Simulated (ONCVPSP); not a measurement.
Hg (Z = 80): ONCV pseudisation with BLYP, scalar-relativistic reference atom.

ONCVPSP 4.0.1 was run on this input:

```
# ATOM AND REFERENCE CONFIGURATION
# atsym  z   nc   nv     iexc    psfile
  Hg 80.00   12    2  -106131      upf
#
#   n    l    f
    1    0    2.00
    2    0    2.00
    2    1    6.00
    3    0    2.00
    3    1    6.00
    3    2   10.00
    4    0    2.00
    4    1    6.00
    4    2   10.00
    4    3   14.00
    5    0    2.00
    5    1    6.00
    5    2   10.00
    6    0    2.00
#
# PSEUDOPOTENTIAL AND OPTIMIZATION
# lmax
    2
#
#   l,   rc,      ep,       ncon, nbas, qcut
    0    1.95    0.00    4    8    3.60
    1    2.35    0.13    4    7    3.50
    2    2.25    0.00    4    9    7.80
#
# LOCAL POTENTIAL
# lloc, lpopt,  rc(5),   dvloc0
    4    1    1.95    4.00
#
# VANDERBILT-KLEINMAN-BYLANDER PROJECTORs
# l, nproj, debl
    0    2    3.50
    1    2    0.40
    2    2    0.80
#
# MODEL CORE CHARGE
# icmod, fcfact, rcfact
    3    1.50    1.75
#
# LOG DERIVATIVE ANALYSIS
# epsh1, epsh2, depsh
   -2.00    5.00    0.02
#
# OUTPUT GRID
# rlmax, drl
    6.00    0.01
#
# TEST CONFIGURATIONS
# ncnf
    4
# nvcnf
#   n    l    f
    2
    5    2   10.00
    6    0    1.00
#
    2
    5    2   10.00
    6    0    0.00
#
    2
    5    2    9.00
    6    0    0.00
#
    3
    5    2   10.00
    6    0    0.00
    6    1    2.00
#
```

Command:

```bash
oncvpsp.x < Hg.dat > Hg.out
```

The program printed (shortened: citation, most of the input echo, consistency checks and plot data are left out):

```
ONCVPSP  (Optimized Norm-Conservinng Vanderbilt PSeudopotential)
scalar-relativistic version 4.0.1

#   n    l    f        energy (Ha)
    1    0    2.00    -3.0573993E+03
    2    0    2.00    -5.4186317E+02
    2    1    6.00    -4.6718866E+02
    3    0    2.00    -1.2857456E+02
    3    1    6.00    -1.0700641E+02
    3    2   10.00    -8.4336438E+01
    4    0    2.00    -2.8257157E+01
    4    1    6.00    -2.1187864E+01
    4    2   10.00    -1.2808333E+01
    4    3   14.00    -3.5183365E+00
    5    0    2.00    -4.3410462E+00
    5    1    6.00    -2.4395352E+00
    5    2   10.00    -3.5659548E-01
    6    0    2.00    -2.4953009E-01

Reference configufation results
  iterations    26
  all-electron total energy (Ha)   -1.96237413D+04

Begin loop to  construct optimized pseudo wave functions
and semi-local pseudopoentials for all angular momenta

   Wellstate for l =  0  n =  8
     eigenvalue =   3.2505
     asymptotic potential =   3.7505
     half-point radius =  3.4330

Calculating optimized projector #   1

 for l=   0

    Fraction of norm inside rc  0.226974
    Optimizing pswf for qcut=   3.60 a_B^-1,  ecut=   6.49 Ha
    Residual kinetic energy error=  1.87D-04 Ha
 ERROR pspot:  first pseudo wave function has node,          program will stop
 ERROR pspot: try changing psp parameters for this l
```

The run stopped because the optimised pseudo-wave of the first projector has a node, so the radial equation cannot be inverted for a potential.

The run took about 0.34 s on one core of a shared server CPU.
